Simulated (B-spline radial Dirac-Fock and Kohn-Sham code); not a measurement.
# Bh: input and output of one calculation

ΔSCF core binding energies without Breit or QED terms, calculated with a radial finite-basis atomic code. Keys: rel is the Hamiltonian (dirac, or spin-free x2c and nr, where L3 and M5 stand for the whole 2p and 3d shells), method is hf or an exchange,correlation pair (spin-unpolarised, also for the hole states), nuc the nuclear model, radius_factor scales its radius, rmax is the box in bohr, h the logarithmic mesh step, order the B-spline order, points the quadrature points per cell, c_factor scales the speed of light, and damp, ndamp, maxit and tol steer the iteration. The run stops when the commutator error falls below 10·tol·max(1, Z/10), or the numerical noise floor, and the energy has settled to about 1e-8 Ha; the virial ratio is −V/T.

Input (task.json):

```json
{"items": [{"Z": 107, "q": 0, "cfg": [[1, 0, 2], [2, 0, 2], [2, 1, 6], [3, 0, 2], [3, 1, 6], [3, 2, 10], [4, 0, 2], [4, 1, 6], [4, 2, 10], [4, 3, 14], [5, 0, 2], [5, 1, 6], [5, 2, 10], [5, 3, 14], [6, 0, 2], [6, 1, 6], [6, 2, 5], [7, 0, 2]], "A": 270, "rrms": 5.9733, "do": "settings", "holes": ["K", "L3", "M5"],
  "settings": [{"rel": "dirac", "method": "hf", "nuc": "sphere", "radius_factor": 1.0, "rmax": 45.0, "h": 0.3, "order": 8, "points": 10, "c_factor": 1.0, "maxit": 60, "damp": 0.5, "ndamp": 3, "tol": 1e-08}]}]}
```

Command: `python xray2_run.py task.json out`

Ground-state iterations:

```
iter   energy (Ha)        error
   1   -41763.86719456  7.19e+00
   2   -41768.35324535  4.49e-01
   3   -41769.70882624  1.38e-01
   4   -41769.73634399  5.96e-02
   5   -41769.73949107  1.07e-02
   6   -41769.73977007  1.76e-03
   7   -41769.73978450  3.33e-04
   8   -41769.73978568  6.78e-05
   9   -41769.73978581  2.97e-05
  10   -41769.73978583  2.96e-06
  11   -41769.73978583  8.10e-07
```

The ground state converged in 11 iterations, with total energy -41769.73979 Ha, virial ratio 1.73573 and highest orbital energy -7.86 eV. ΔSCF binding energies: K (1s) 170113.1 eV, L3 (2p3/2) 24553.4 eV, M5 (3d5/2) 5453.1 eV.
